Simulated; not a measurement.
Gas-phase electronic energies from the program, PBE0-D4/def2-TZVP geometries. CBS: MP2 limit from def2 TZ/QZ plus the TZ coupled-cluster correction, frozen cores. This one scheme is used for every species. Functionals use def2-TZVPP. Elements past krypton have def2 core potentials. For Sn outer-core shells are correlated without core-valence functions, which leaves a few kJ/mol of doubt a bond. Each species was taken in one conformer, which may not be the lowest.

Consider the hydrogenolysis of a C–F bond: `[CH3][SnH2]/[CH]=C\F` + H₂ → `C=[CH][SnH2][CH3]` + H–F.

`[CH3][SnH2]/[CH]=C\F`:

Cartesian coordinates in Å:
```
C 0.723 -1.721 0.571
Sn 0.454 -0.316 -1.015
C -0.196 1.550 -0.220
C -1.239 1.657 0.577
F -1.975 0.588 0.932
H 1.059 -2.680 0.175
H 1.467 -1.345 1.274
H -0.223 -1.858 1.093
H -0.699 -0.889 -2.139
H 1.930 -0.020 -1.829
H 0.329 2.471 -0.447
H -1.631 2.563 1.030
```

H₂:

```xyz
2

H    -0.228   -0.052    0.291
H     0.228    0.052   -0.291
```

`C=[CH][SnH2][CH3]`:

Z-matrix (Å, degrees):
```
Sn
C 1 2.129
C 1 2.139 2 108.1
H 1 1.713 2 109.8 3 120.7
H 1 1.713 2 109.8 3 -120.7
C 2 1.328 1 122.4 3 -0.4
H 2 1.088 1 119.0 3 179.7
H 3 1.090 1 110.1 2 60.1
H 3 1.090 1 110.0 2 180.0
H 3 1.090 1 110.1 2 -60.1
H 6 1.087 2 122.3 1 0.0
H 6 1.088 2 122.0 1 -180.0
```

H–F:

```xyz
2

F     0.370    0.218   -0.165
H    -0.370   -0.218    0.165
```

```tsv
level	ΔE (kJ/mol)
r2SCAN-D4	-62.9
ωB97X-V	-67.3
ωB97M-V	-69.7
B2PLYP	-74.7
r2SCAN	-63.1
PBE0	-73.5
MP2/def2-TZVPP	-84.3
SCS-MP2/def2-QZVPP	-84.6
```

What does CCSD(T)/CBS give? (Estimate.)

Computed: -85.2 kJ/mol. The listed levels differ from it by 22.3, 17.9, 15.5, 10.5, 22.1, 11.7, 0.9, 0.6 kJ/mol.

Largest T1 diagnostic among the species: 0.012.

From PBE to PBE0 (25 % exact exchange), in def2-TZVPP and without D4, ΔE moves by −9.0 kJ/mol.

CCSD(T)/CBS has its own doubt, a few kJ/mol and more with outer-core shells, so smaller differences from it don't rank the levels.

Wall times of runs on species here (2 to 12 atoms): B97M-V/def2-TZVPP single point (3 runs), 0.15 to 4.5 s each; PBE0-D4/def2-TZVPP single point (4 runs), 0.05 to 9 s each; r2SCAN-D4/def2-TZVPP single point (4 runs), 0.2 to 9 s each; wB97X-V/def2-TZVPP single point (4 runs), 0.15 to 28 s each; PBE0-D4/def2-TZVP relaxation (4 runs), 0.15 to 71 s each; CCSD(T)/def2-TZVPP single point (4 runs), 0.1 s to 9.9 min each. They ran on 2 to 4 threads of AMD EPYC or Intel Xeon Platinum 8581C (where recorded). Some hosts were shared, and the program was a development build.
